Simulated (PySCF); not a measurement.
One of the candidates below gave these computed data.

All candidates are C7H6NP.

| technique | computed result |
| --- | --- |
| Polarisability | 109.6 au [CAM-B3LYP/def2-SVPD] |
| Rotational structure | rotational constants A, B, C: 2.086, 1.157, 0.748 GHz [GFN2-xTB] |
| NMR, other nuclei | isotropic shieldings of nuclei other than C and H, by class: -48 (1 N), 81 (1 P) ppm [GIAO PBE0/pcSseg-1] |
| UV, first state | lowest singlet excitation: 4.60 eV (270 nm, f = 0.015) [TDDFT CAM-B3LYP/def2-SVPD] |
| 1H NMR | chemical shifts (computed TMS as zero) by class: 9.38 (1 H), 9.19 (1 H), 7.89 (1 H), 2.71 (3 H) ppm [GIAO PBE0/pcSseg-1] |
| 13C NMR | chemical shifts (computed TMS as zero) by class: 167.8 (1 C), 166.9 (1 C), 149.5 (1 C), 140.3 (1 C), 124.9 (1 C), 122.9 (1 C), 27.8 (1 C) ppm [GIAO PBE0/pcSseg-1] |
| Dipole | 4.42 D [CAM-B3LYP/def2-SVPD] |
| Triplet | lowest triplet excitation (Tamm–Dancoff): 3.16 eV [TDA CAM-B3LYP/def2-SVPD] |

Gas-phase values; electronic properties from PySCF, density fitting. Levels stand in brackets. Geometry: GFN2-xTB; no solvent, vibrations or thermal averaging. Each NMR value is the plain mean over a class of atoms that symmetry, rotation or inversion makes alike.

Task: Which candidate is it?
A. `Cc1cccc(C#N)p1`
B. `C#Cc1nccpc1C`
C. `C=C=Pc1cccnc1`
D. `Cc1cpccc1C#N`
E. `Cc1cpcc(C#N)c1`

Result: E. It is `Cc1cpcc(C#N)c1`. Numbering: `[CH3:1][c:2]1[cH:3][p:4][cH:5][c:6]([C:7]#[N:8])[cH:9]1`. 7 carbons fall into 7 classes; from least to most shielded: aromatic CH carbon [C3] (167.8 ppm), aromatic CH carbon [C5] (166.9 ppm), substituted aromatic carbon [C2] (149.5 ppm), aromatic CH carbon [C9] (140.3 ppm), nitrile carbon [C7] (124.9 ppm), substituted aromatic carbon [C6] (122.9 ppm), benzylic-type carbon [C1] (27.8 ppm). Hydrogen classes from least to most shielded: 1 H on an aromatic CH carbon, C5 (9.38 ppm), 1 H on an aromatic CH carbon, C3 (9.19 ppm), 1 H on an aromatic CH carbon, C9 (7.89 ppm), 3 H on a benzylic-type carbon, C1 (2.71 ppm, a mean of values up to 0.5 ppm apart in this geometry). The other shieldings belong to: -48 ppm, nitrile nitrogen [N8]; 81 ppm, phosphorus bonded to 2 C [P4]. By its constants the optimised geometry is an asymmetric top.

The others, at the same levels:
- `Cc1cccc(C#N)p1` fails: its computed 13C shifts are 182.2 (1 C), 148.5 (1 C), 144.0 (1 C), 141.0 (1 C), 135.3 (1 C), 125.5 (1 C), 27.4 (1 C) ppm, 1H shifts are 8.30 (1 H), 8.14 (1 H), 7.90 (1 H), 2.95 (3 H) ppm and rotational constant A is 2.910 GHz (against 2.086 GHz).
- `C=C=Pc1cccnc1` fails: its computed 13C shifts are 267.4 (1 C), 157.8 (1 C), 155.5 (1 C), 146.7 (1 C), 134.6 (1 C), 128.4 (1 C), 106.3 (1 C) ppm, 1H shifts are 9.49 (1 H), 8.84 (1 H), 8.00 (1 H), 7.40 (1 H), 6.43 (2 H) ppm and lowest singlet excitation is 4.27 eV (290 nm, f = 0.003) (against 4.60 eV).
- `Cc1cpccc1C#N` fails: its computed 13C shifts are 165.0 (1 C), 162.3 (1 C), 152.6 (1 C), 144.0 (1 C), 124.6 (1 C), 117.4 (1 C), 28.5 (1 C) ppm, 1H shifts are 9.20 (1 H), 9.18 (1 H), 8.40 (1 H), 2.88 (3 H) ppm and rotational constant A is 2.783 GHz (against 2.086 GHz).
- `C#Cc1nccpc1C` fails: its computed 13C shifts are 176.2 (1 C), 156.3 (1 C), 154.3 (1 C), 148.8 (1 C), 93.3 (1 C), 87.2 (1 C), 27.9 (1 C) ppm, 1H shifts are 9.26 (1 H), 8.74 (1 H), 3.21 (1 H), 2.99 (3 H) ppm and rotational constant A is 2.493 GHz (against 2.086 GHz).

Each candidate is one conformer, not necessarily the lowest. Dipoles, sizes and rotational constants follow the conformer. The torsions of the flexible species, by atom-mapped SMILES:
- `[CH2:1]=[C:2]=[P:3][c:4]1[cH:5][cH:6][cH:7][n:8][cH:9]1`: C2–P3–C4–C5 180°

Timing: 10 timed runs behind this (inputs of 15 atoms) took 28 s to 1.8 min of wall time each (median 45 s), on one thread of various Arm Neoverse processors (where recorded). For example: TDDFT B3LYP/def2-SVPD, 35 s; PBE0/pcSseg-1 NMR shielding (5 runs), 28 to 98 s each; TDDFT PBE0/def2-SVPD, 52 s; TDDFT CAM-B3LYP/def2-SVPD (2 runs), 63 s to 1.7 min each. This isn't a like-for-like benchmark. Some hosts were shared with other jobs, which can slow a run.
